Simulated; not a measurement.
Computed with an electronic-structure code on PBE0-D4/def2-TZVP structures; ΔE is electronic, products minus reactants. CBS: MP2 limit from def2 TZ/QZ plus the TZ coupled-cluster correction, frozen cores. This one scheme is used for every species. Functionals use def2-TZVPP. HSE06 is defined as in plane-wave codes. Each species was taken in one conformer, which may not be the lowest.

`NB(O)NCF` + `C=N` → `C=NB(N)O` + `NCF`  (ligand exchange at a B–N bond)

Question: Is it downhill or uphill in electronic energy at CCSD(T)/CBS, and by how much? (Estimate.)

Answer: the program gave: Uphill: ΔE = +29.6 kJ/mol.

Question: What do these levels give: LDA (SPW92), revPBE-D4, HSE06-D4, ωB97M-V, r2SCAN, HSE06? (Best estimate.)

Answer: The calculation gave: LDA (SPW92) 27.3, revPBE-D4 24.7, HSE06-D4 26.0, ωB97M-V 28.7, r2SCAN 26.1, HSE06 24.6 kJ/mol.

Question: What do rigid-rotor, harmonic-oscillator terms from PBE0-D4/def2-TZVP frequencies (298.15 K, 1 bar) make of the CCSD(T)/CBS value? (Estimate.)

Answer: Computed: ΔZPE = -0.2 kJ/mol, ΔH = +28.9 kJ/mol, ΔS = 10 J/(mol·K), ΔG = +25.9 kJ/mol.

Largest T1 diagnostic among the species: 0.012.

Leaving LDA and LC-ωPBE aside and taking each functional with its dispersion term where it has one, the values, not all of them listed here, spread over 4.9 kJ/mol, from BLYP-D4 to ωB97M-V. LDA lies +4.7 kJ/mol from PBE without D4. From BLYP to BHLYP (50 % exact exchange), in def2-TZVPP and without D4, ΔE moves by +5.2 kJ/mol. In def2-TZVPP, CCSD(T) changes the Hartree–Fock value by +5.6 kJ/mol (the triples alone add +0.4 kJ/mol) and MP2 changes it by +3.4 kJ/mol.

Wall times of runs on species here (5 to 12 atoms): BLYP-D4/def2-TZVPP single point (4 runs), 0.85 to 1.7 s each; PBE0-D4/def2-TZVPP single point (4 runs), 0.8 to 2.4 s each; wB97M-V/def2-TZVPP single point (4 runs), 3.5 to 9 s each; PBE0-D4/def2-TZVP vibrational analysis (4 runs), 11 s to 1.9 min each. They ran on 2 to 4 threads of various AMD EPYC, Arm Neoverse and Intel Xeon processors (where recorded). Some hosts were shared, so the times are rough. The program was a development build.
